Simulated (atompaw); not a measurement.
What one change does to a pseudopotential (Ra (Z = 88), PAW (atompaw))

```json
{"Element": "Ra", "Generator": "atompaw 4.2.0.5", "Type": "PAW", "Functional": "LDA (PW92)", "Relativity": "scalar-relativistic", "Frozen core": "[Rn]", "Valence charge": "2", "Reference configuration": "6d0 7s1 7p0 (charge +1)", "Partial waves": "7s (bound): rc 3.00 bohr; 7s channel at -0.05 Ry: rc 3.00 bohr; 7p (bound, empty): rc 3.00 bohr; 7p channel at 0.45 Ry: rc 3.00 bohr; 6d (bound, empty): rc 3.00 bohr; 6d channel at 0.55 Ry: rc 3.00 bohr", "Local potential": "troulliermartins scheme with l = 3 at -0.5 Ry, radius 2.70 bohr", "Core correction": "smooth core density matched at 2.85 bohr", "Augmentation charge": "sinc compensation charge, radius 2.90 bohr; PAW radius 3.00 bohr; waves and projectors: custom polynom vanderbiltortho"}
```

Change: reference 6d0 7s2 7p0.

Cutoffs: the cutoffs (Ry, on a coarse ladder) from which the occupation-weighted sum of valence levels, in a spherical-Bessel basis at the reference potential, stays within 10 and 1 mRy of its value at 400 Ry; they do not see the model core or the augmentation charge, which bear on the density cutoff.

**Question.** What does the change do?

**Answer.** Both files are so soft that the ladder of cutoffs tells neither apart; both files keep a bound ghost (p, s).

| quantity | base | changed |
| --- | --- | --- |
| cutoff, loose | 6 Ry | 6 Ry |
| cutoff, tight | 6 Ry | 6 Ry |
| bound ghosts | s, p | s, p |
| s: phases at 3.02 bohr within 0.05 rad from the reference energy up to (Ry; the scan ends near 5) | 2.2 | 2.8 |
| p: phases at 3.02 bohr within 0.05 rad from the reference energy up to (Ry; the scan ends near 5) | to the end of the scan | to the end of the scan |
| d: phases at 3.02 bohr within 0.05 rad from the reference energy up to (Ry; the scan ends near 5) | 3.0 | 3.2 |
| lowest overlap eigenvalue by channel | s 0.35, p 0.61, d 0.97 | s 0.39, p 0.65, d 0.96 |

 A true bound ghost makes a file unfit for plane-wave use even where its test errors are small: the radial tests pick states by their node count and pass the ghost by. The cutoffs see the waves, projectors and local potential, not the compensation charge or the core.

Time and hardware: of two timed runs behind this, the shorter took 7.2 s of wall time and the longer 9.4 s, on one thread (processor not recorded).
